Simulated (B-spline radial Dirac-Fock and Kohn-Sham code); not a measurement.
Binding energies of Es⁶⁰⁺

System: Es⁶⁰⁺ in the configuration 1s2 2s2 2p6 3s2 3p6 3d10 4s2 4p6 4d3; nuclear rms radius 5.8505 fm (A = 252).

The run's input, task.json:

```json
{"items": [{
  "Z": 99,
  "q": 60,
  "cfg": [[1, 0, 2], [2, 0, 2], [2, 1, 6], [3, 0, 2], [3, 1, 6], [3, 2, 10], [4, 0, 2], [4, 1, 6], [4, 2, 3]],
  "A": 252,
  "rrms": 5.8505,
  "do": ["binding"]
}]}
```

Command: `python xray_run.py task.json out`

The computed values come from a radial B-spline solver: ΔSCF Dirac-Fock with Breit, self-energy and vacuum polarisation, finite nucleus, configuration average. Correlation energy is missing from these numbers. Energies are counted from the vacuum level.

All terms are in eV, carry their sign (relaxation lowers the binding energy) and add up to the binding energy; ⟨r⟩ is the mean radius of the orbital in the initial state.

```
subshell  −ε (Koopmans)  relaxation    Breit  self-energy  vacuum polarisation  binding energy  ⟨r⟩ (bohr)
      1s       142955.9      -72.13  -625.74      -463.46               129.66        141924.2       0.012
      2s        30477.9      -28.83   -82.60       -80.06                21.89         30308.3       0.050
   2p1/2        29563.2      -34.83  -134.85       -10.25                 3.39         29386.7       0.040
   2p3/2        24001.4      -27.67   -68.26        -7.53                -0.61         23897.3       0.051
      3s        10413.4       -7.35   -18.46       -19.34                 5.33         10373.6       0.130
   3p1/2        10005.7       -8.51   -29.74        -3.04                 0.92          9965.3       0.121
   3p3/2         8648.0       -6.47   -14.64        -2.20                -0.19          8624.5       0.140
   3d3/2         8032.1       -8.71   -13.15         1.07                -0.22          8011.1       0.120
   3d5/2         7769.0       -7.92    -9.02         0.43                -0.20          7752.3       0.126
      4s         4866.7       -1.11    -6.09        -6.34                 1.75          4854.9       0.263
   4p1/2         4672.2       -1.28    -9.52        -0.98                 0.31          4660.7       0.258
   4p3/2         4221.0       -0.97    -4.62        -0.74                -0.07          4214.7       0.285
      4d         3902.1       -1.06    -3.12         0.20                -0.07          3898.1       0.279
```

For the deepest level, K (1s), the Breit terms make up -0.441 % of the binding energy, QED -0.235 % and orbital relaxation -0.051 %.

Going to the tabulated ground configuration of the next ion removes an electron from N4,5 (4d), computed at 3898.1 eV. NIST lists 3947 ± 10 eV as the ionisation energy of this species (theoretical), +48.93 eV from the computed value. Where a p, d or f shell is open in either ion the computed value averages over both j values and all terms, while the table refers to the lowest levels; that difference holds spin-orbit splitting (largest in heavy or highly charged ions), term energies where several electrons share open shells, and correlation, and it can reach 10 % or more.
